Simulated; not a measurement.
An input meant for AlMe3 (C₃H₉Al) (charge 0, singlet).

```yaml
crystal:
  periodic: [false, false, false]
  atoms:
    - {symbol: Al, position_ang: [-0.000491, 0.000783, -0.017872]}
    - {symbol: C, position_ang: [3.728510, -0.040661, -0.029495]}
    - {symbol: H, position_ang: [4.555788, -1.965259, -0.112762]}
    - {symbol: H, position_ang: [4.487730, 0.897410, 1.692693]}
    - {symbol: H, position_ang: [4.494065, 1.053456, -1.652825]}
    - {symbol: C, position_ang: [-1.829846, 3.250039, -0.010231]}
    - {symbol: H, position_ang: [-2.986712, 3.445458, 1.734987]}
    - {symbol: H, position_ang: [-3.192945, 3.355717, -1.606691]}
    - {symbol: H, position_ang: [-0.580831, 4.929781, -0.127013]}
    - {symbol: C, position_ang: [-1.899280, -3.208526, 0.021845]}
    - {symbol: H, position_ang: [-3.981141, -2.966889, -0.030345]}
    - {symbol: H, position_ang: [-1.436350, -4.325602, 1.742193]}
    - {symbol: H, position_ang: [-1.358496, -4.425744, -1.604464]}
basis:
  gaussian: {orbitals: def2-TZVP}
hamiltonian: {xc: {name: r2SCAN50}, dispersion: d3bj}
scf: {omitted_lower_state_checks: [starts]}
output: {forces: true}
```

```sh
$ dft run in.yaml --threads 4 --pin off --events-out ev --progress --plain --max-ram 3916MiB
```

Shortened log:

```
Warning: the engine holds no damping parameters fitted to this dispersion correction and functional, so the run takes those fitted to r2scan50 beside the three-body term, which d3bj leaves out (hamiltonian.dispersion, under Limitations)
Functional definition: r2SCAN50
1351 factors; their error is unknown
mean field evaluation 1: about -9804.1215 eV, gradient 9.3e0 eV
mean field evaluation 2: about -9804.7870 eV, gradient 5.8e0 eV
mean field evaluation 4: about -9804.8905 eV, gradient 4.2e0 eV
mean field evaluation 8: about -9804.9746 eV, gradient 1.9e-1 eV
mean field evaluation 16: about -9805.0031 eV, gradient 2.9e-3 eV
mean field -9805.00305107 eV, -360.3272160569 hartree, gradient 1.2e-5 eV, S^2 0.000000; 0 other end points of the search recorded, 0 dependent functions left out
reference -9805.00306616 eV, -360.3272166115 hartree; 20, 20 occupied and 164, 164 virtual orbitals, 1351 factors
Total energy: -9805.10383259 eV, -360.3309197096 hartree
Atom 0 at    -0.000491     0.000783    -0.017872 Å, force    -0.000131     0.000101     0.006362 eV/Å
Atom 1 at     3.728510    -0.040661    -0.029495 Å, force     2.771397     0.174077     0.025250 eV/Å
Atom 2 at     4.555788    -1.965259    -0.112762 Å, force    -1.215611     2.995021     0.127873 eV/Å
Atom 3 at     4.487730     0.897410     1.692693 Å, force    -1.110791    -1.458373    -2.651213 eV/Å
Atom 4 at     4.494065     1.053456    -1.652825 Å, force    -1.120690    -1.702235     2.500274 eV/Å
Atom 5 at    -1.829846     3.250039    -0.010231 Å, force    -1.538122     2.309324     0.045946 eV/Å
Atom 6 at    -2.986712     3.445458     1.734987 Å, force     1.763978    -0.243352    -2.686696 eV/Å
Atom 7 at    -3.192945     3.355717    -1.606691 Å, force     2.085113    -0.103554     2.459135 eV/Å
Atom 8 at    -0.580831     4.929781    -0.127013 Å, force    -1.980192    -2.552047     0.180306 eV/Å
Atom 9 at    -1.899280    -3.208526     0.021845 Å, force    -1.228668    -2.489611     0.054172 eV/Å
Atom 10 at    -3.981141    -2.966889    -0.030345 Å, force     3.204338    -0.438380     0.081091 eV/Å
Atom 11 at    -1.436350    -4.325602     1.742193 Å, force    -0.754284     1.676721    -2.647743 eV/Å
Atom 12 at    -1.358496    -4.425744    -1.604464 Å, force    -0.876336     1.832308     2.505243 eV/Å
Dipole moment:    -0.000496     0.000496    -0.014504 e Å
Checks for a lower state left out: starts
```

(1) What is wrong with this run?

Answers

(1) The coordinates are in bohr but typed as ångström. Self-consistency was reached. The result belongs to that input, not to the species as meant.

Cost: the calculation behind this (13 atoms in its input) took 3.9 s of wall time on 4 threads of Arm Neoverse V1. The host was shared with other jobs. The program was a development build.
